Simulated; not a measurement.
Reactions of C$_{2}$H$_{8}$S$_{2}$Si, SMILES `[SiH3]CCSS`.

Calculated with an electronic-structure code (gas phase, PBE0-D4/def2-TZVP geometries, no zero-point term in ΔE). CBS: MP2 limit from def2 TZ/QZ plus the TZ coupled-cluster correction, frozen cores. This one scheme is used for every species. Functionals use def2-TZVPP. For Ge, Se outer-core shells are correlated without core-valence functions, which leaves a few kJ/mol of doubt a bond. Scalar relativity is left out up to krypton. One conformer a species, not always the lowest. Close contacts that the SMILES don't draw, and that count in the energies: Cl···Al 2.50 Å in `[SiH3][CH2][AlH][SiH2]Cl`.

```json
{"reaction": "`[SiH3]CCSS` + `[CH3][AlH][O][SiH3]` → `[CH3][Al]([SiH3])[O][SiH3]` + `CCSS`", "CCSD(T)/CBS(def2) (kcal/mol)": "-4.2"}
{"reaction": "`[SiH3]CCSS` + `BC[SiH2]S` → `BC[SiH2]S[SiH3]` + `CCSS`", "CCSD(T)/CBS(def2) (kcal/mol)": "?"}
{"reaction": "`[SiH3]CCSS` + `NC1O[SiH2]1` → `N[C@H]1O[Si@@H]1[SiH3]` + `CCSS`", "CCSD(T)/CBS(def2) (kcal/mol)": "-3.0"}
{"reaction": "`[SiH3]CCSS` + H₂ → `CSS` + `C[SiH3]`", "CCSD(T)/CBS(def2) (kcal/mol)": "?"}
{"reaction": "`[SiH3]CCSS` + `[CH3][AlH][SiH2]Cl` → `[SiH3][CH2][AlH][SiH2]Cl` + `CCSS`", "CCSD(T)/CBS(def2) (kcal/mol)": "-4.4"}
{"reaction": "`[SiH3]CCSS` + `CF` → `FC[SiH3]` + `CCSS`", "CCSD(T)/CBS(def2) (kcal/mol)": "3.3"}
{"reaction": "`[SiH3]CCSS` + `[GeH3][SeH]` → `[SiH3][Se][GeH3]` + `CCSS`", "CCSD(T)/CBS(def2) (kcal/mol)": "-18.7"}
{"reaction": "`[SiH3]CCSS` + H₂Se → `[SiH3]C[SeH]` + `CSS`", "CCSD(T)/CBS(def2) (kcal/mol)": "1.1"}
```

Q: Fill in the missing values. (Estimate.)

A: the program gave: `[SiH3]CCSS` + `BC[SiH2]S` → `BC[SiH2]S[SiH3]` + `CCSS`: -17.4 kcal/mol; `[SiH3]CCSS` + H₂ → `CSS` + `C[SiH3]`: -15.1 kcal/mol.

Largest T1 diagnostic: 0.015, for `N[C@H]1O[Si@@H]1[SiH3]`.

Wall times of runs on species here (2 to 14 atoms): PBE0-D4/def2-TZVPP single point (19 runs), 0.05 to 9.6 s each; PBE0-D4/def2-TZVP relaxation (19 runs), 0.15 s to 7.7 min each; CCSD(T)/def2-TZVPP single point (19 runs), 0.1 s to 17 min each; PBE0-D4/def2-TZVP vibrational analysis (16 runs), 0.15 s to 5.8 min each. They ran on 2 to 4 threads of various AMD EPYC, Arm Neoverse and Intel Xeon processors (where recorded). Some hosts were shared with other jobs. The program was a development build.
